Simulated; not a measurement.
Values are calculated unless marked as measured or tabulated.
Species: Fr IV. Configuration: [Hg] 6p4 (the NIST ground configuration).

Code: a radial shooting solver on a logarithmic mesh with Libxc functionals. Model: Dirac Kohn-Sham, LDA (Slater exchange, Perdew-Wang correlation), spin-unpolarised, spherical densities, finite nucleus; open shells are shared between the two j in proportion to 2j + 1; Fermi nuclear charge, rms radius 5.6951 fm.

Energy parts (hartree):
total: -24303.6553
kinetic: 28923.8813
electron-nucleus: -61940.3795
Hartree: 9132.1156
exchange-correlation: -419.2727

Orbitals (lengths in bohr, moments of r in powers of bohr; <r^-3> diverges for s and p1/2):
| orbital | occ. | eigenvalue (hartree) | <r^-3> | <r^2> | <1/r> |
|---|---|---|---|---|---|
| 1s1/2 | 2 | -3713.628 | - | 0.0003062 | 111.2 |
| 2s1/2 | 2 | -679.6599 | - | 0.004551 | 27.80 |
| 2p1/2 | 2 | -654.8449 | - | 0.003167 | 27.78 |
| 2p3/2 | 4 | -548.0609 | 28860 | 0.004339 | 21.36 |
| 3s1/2 | 2 | -168.3938 | - | 0.02944 | 10.16 |
| 3p1/2 | 2 | -157.0002 | - | 0.02657 | 10.08 |
| 3p3/2 | 4 | -132.7755 | 6983 | 0.03279 | 8.394 |
| 3d3/2 | 4 | -114.1156 | 1236 | 0.02478 | 8.299 |
| 3d5/2 | 6 | -109.0625 | 980.4 | 0.02645 | 7.939 |
| 4s1/2 | 2 | -41.48298 | - | 0.1387 | 4.344 |
| 4p1/2 | 2 | -36.42332 | - | 0.1393 | 4.238 |
| 4p3/2 | 4 | -30.28511 | 1781 | 0.1687 | 3.652 |
| 4d3/2 | 4 | -22.05449 | 291.3 | 0.1712 | 3.467 |
| 4d5/2 | 6 | -20.91189 | 225.2 | 0.1809 | 3.340 |
| 4f5/2 | 6 | -10.13971 | 52.95 | 0.1839 | 3.044 |
| 4f7/2 | 8 | -9.85943 | 49.88 | 0.1891 | 2.996 |
| 5s1/2 | 2 | -9.14257 | - | 0.6295 | 1.878 |
| 5p1/2 | 2 | -7.27486 | - | 0.6984 | 1.764 |
| 5p3/2 | 4 | -5.94770 | 382.1 | 0.8530 | 1.549 |
| 5d3/2 | 4 | -3.24179 | 48.09 | 1.169 | 1.306 |
| 5d5/2 | 6 | -3.05679 | 36.57 | 1.245 | 1.260 |
| 6s1/2 | 2 | -2.01264 | - | 3.256 | 0.7684 |
| 6p1/2 | 1.33333 | -1.51320 | - | 4.137 | 0.6754 |
| 6p3/2 | 2.66667 | -1.30789 | 58.59 | 5.086 | 0.5995 |

The highest occupied level is 6p3/2 at -35.590 eV. For comparison, the ionisation energy in NIST's Atomic Spectra Database is 39 eV (theoretical). In exact Kohn-Sham theory the highest level is minus the ionisation energy, but local and semilocal functionals leave it too shallow, through self-interaction and a potential that decays too fast; potentials with the right tail come closer.

Beside tabulated values, note that spin-unpolarised runs miss the spin-polarisation part of the exchange energy of open shells.

Time and hardware: the run behind this took 0.34 s on one thread (processor not recorded).
